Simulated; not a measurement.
The same path of BrH + ClGeH3 (7 atoms, charge 0, multiplicity 1) was run 3 times with different band settings. Lost on the way: Ge1–H2, Br6–H7. Made: Ge1–Br6, H2–H7.

These are results of RKS BLYP-D4/def2-SVP, not measurements.

Relaxed end points:

```xyz
7
Properties=species:S:1:pos:R:3
Ge -0.300 -0.290 -0.053
H -0.687 -0.429 1.437
Cl 1.921 -0.266 -0.131
H -0.785 1.038 -0.679
H -0.731 -1.523 -0.887
Br 1.296 2.743 2.038
H 1.866 1.664 1.247
```

```xyz
7
Properties=species:S:1:pos:R:3
Ge -0.203 0.787 -0.510
H 1.561 -0.714 2.232
Cl 1.810 -0.070 -0.651
H -0.712 1.019 -1.954
H -1.069 -0.167 0.347
Br -0.080 2.860 0.567
H 1.273 -0.780 2.941
```

Common settings: movable images 5; climbing image yes; spring 5.0 eV/Å²; optimiser quadratic models (default); start path through a guess of the saddle point; end points relaxed.

| run | force threshold | iteration limit |
| --- | --- | --- |
| 1 | 0.05 eV/Å | 60 |
| 2 | 0.05 eV/Å | 6 |
| 3 | 0.2 eV/Å | 60 |

Question: What does each run give, and how far can it be trusted?

Answer: Run 1: converged after 20 iterations, highest image 1.707 eV above the first end. Neighbouring images differ by up to 2.1 eV, so the band resolves the path poorly. A vibrational analysis at the climbing image gives one clearly imaginary mode, 990i cm⁻¹: a first-order saddle point.
Run 2: not converged after 6 iterations, highest image 0.849 eV above the first end. The band didn't meet its force threshold, so its energies are provisional: the largest band force was still 0.94 eV/Å, and over the last iterations the top moved between 0.85 and 1.24 eV.
Run 3: converged after 12 iterations, highest image 1.729 eV above the first end. The threshold of 0.2 eV/Å is loose, so the images may lie well off the minimum-energy path. Neighbouring images differ by up to 1.9 eV, so the band resolves the path poorly. The order of the stationary point at the top wasn't checked.
The orbitals stay closed-shell, which can raise the energy where a bond breaks towards radicals; this wasn't checked here.

Run times: 6 timed runs behind this (1 unconverged or failed) lasted 32 s to 2.7 min of wall time each (median 47 s), on 2 threads of Arm Neoverse V1. Of these: BLYP-D4/def2-SVP relaxation (2 runs, 7 atoms), 32 to 43 s each; BLYP-D4/def2-SVP vibrational analysis, 43 s; BLYP-D4/def2-SVP path search (2 runs, 7 atoms), 1.7 to 2.7 min each. Launch command: `dft run input.yaml --threads 2 --pin off --max-ram 3072MiB --backend cpu --events-out ev --progress --plain --runs-dir out`. Each time covers all that its run computed. The hosts were shared, so the times are rough. The program was a development build.
